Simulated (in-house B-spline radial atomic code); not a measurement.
**RPA and G0W0 on CAM-B3LYP: Mc**

Configuration [Rn] 5f14 6d10 7s2 7p3, highest spin, mean-field start CAM-B3LYP. Computed with a B-spline radial code for spherical atoms: all electrons, scalar-relativistic (spin-free one-electron X2C), finite nucleus, each spin shell either full or empty, empty states to l = 9 with an (l + 1/2)⁻⁴ tail; G0W0 by contour deformation at full frequency.

Without the two-electron picture change, the correlation of inner shells comes somewhat too large for so heavy an element.

Spin-orbit coupling, left out, splits p levels strongly here.

Command:
```bash
python run_gw.py task.json out
```
Settings (radii: box in bohr, nucleus in fm):
```
Z                        115
electrons                115
configuration            [Rn] 5f14 6d10 7s2 7p3
hamiltonian              x2c
method                   camb3lyp
lmax                     9
rms_radius               6.10357
spin_polarised           True
box_radius               40
intervals                71
```

Cost of the run: 38 s on 1 thread of Arm Neoverse N1 (shared host).

Energies (hartree):

```tsv
term	value
mean-field total	-50569.69286
Hartree-Fock functional on these orbitals	-50550.15290
direct second order	-12.507
second-order exchange	2.9906
SOSEX correction	2.8475
```

(1) What is the RPA correlation energy, and what remains with SOSEX?

Quasi-particle levels (eV):

| level | occupied | mean field | Σx - vxc | Σc | QP weight | G0W0 |
| --- | --- | --- | --- | --- | --- | --- |
| 7p up | yes | -6.820 | -1.23 | ? | ? | ? |
| 7s down | yes | -19.857 | -0.94 | -1.04 | 0.883 | -21.836 |
| 7p down | no | -1.716 | 2.72 | -1.71 | 0.933 | -0.708 |

G0W0 = mean field + (Σx - vxc) + Σc, with Σc (partial-wave tail included) taken at the quasi-particle energy. Only the outer levels were computed. Levels of low weight are left out.

(2) Where does G0W0 put 7p up?

Results:

(1) RPA gives -11.089 hartree (-2.62 eV per electron); RPA + SOSEX gives -8.2413, and the second-order doubles -9.5165 hartree (no singles). RPA lacks exchange-type terms and so overcorrelates at short range.

(2) At -8.485 eV, with Σc = -0.43 eV and a quasi-particle weight of 0.926.
